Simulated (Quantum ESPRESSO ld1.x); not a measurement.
The francium ion Fr31+, 56 electrons, occupied as [Kr] 4d10 4f10 (the NIST ground configuration). Calculated with ld1.x of Quantum ESPRESSO 7.5: non-relativistic Kohn-Sham, LDA (Slater exchange, VWN5 correlation), spin-unpolarised, spherical densities, point nucleus; relativity is left out, which matters for an element this heavy.

Unscreened Slater integrals over Kohn-Sham orbitals (eV).

| integral | value |
|---|---|
| F0(4f,4f) | 69.258 |
| F2(4f,4f) | 36.401 |
| F4(4f,4f) | 23.676 |
| F6(4f,4f) | 17.296 |
| F0(4f,4d) | 66.506 |
| F2(4f,4d) | 33.209 |
| F4(4f,4d) | 21.548 |
| G1(4f,4d) | 35.150 |
| G3(4f,4d) | 23.835 |
| G5(4f,4d) | 17.385 |
| F0(4f,4p) | 65.819 |
| F2(4f,4p) | 33.017 |
| G2(4f,4p) | 26.159 |
| G4(4f,4p) | 19.110 |
| F0(4f,4s) | 65.694 |
| G3(4f,4s) | 21.727 |
| F0(4f,3d) | 87.130 |
| F2(4f,3d) | 27.606 |
| F4(4f,3d) | 14.557 |
| G1(4f,3d) | 23.947 |
| G3(4f,3d) | 14.221 |
| G5(4f,3d) | 9.8760 |
| F0(4d,4d) | 65.026 |
| F2(4d,4d) | 33.343 |
| F4(4d,4d) | 22.606 |
| F0(4d,4p) | 64.386 |
| F2(4d,4p) | 33.206 |
| G1(4d,4p) | 40.917 |
| G3(4d,4p) | 26.244 |
| F0(4d,4s) | 64.239 |
| G2(4d,4s) | 31.371 |
| F0(4d,3d) | 84.032 |
| F2(4d,3d) | 23.339 |
| F4(4d,3d) | 11.448 |
| G0(4d,3d) | 7.1511 |
| G2(4d,3d) | 9.0887 |
| G4(4d,3d) | 7.1693 |
| F0(4p,4p) | 63.937 |
| F2(4p,4p) | 33.593 |
| F0(4p,4s) | 63.799 |
| G1(4p,4s) | 43.280 |
| F0(4p,3d) | 81.930 |
| F2(4p,3d) | 21.717 |
| G1(4p,3d) | 6.8718 |
| G3(4p,3d) | 6.8704 |
| F0(4s,4s) | 63.696 |
| F0(4s,3d) | 81.222 |
| G2(4s,3d) | 6.5552 |
| F0(3d,3d) | 164.15 |
| F2(3d,3d) | 84.326 |
| F4(3d,3d) | 54.411 |

Derived for the open shells (J is the average intra-shell exchange parameter used in DFT+U). 4f: F4/F2 = 0.650, F6/F2 = 0.475, J = (286 F2 + 195 F4 + 250 F6)/6435 = 3.007 eV.

Timing: the calculation behind this took 1.2 s of wall time on one thread (processor not recorded).
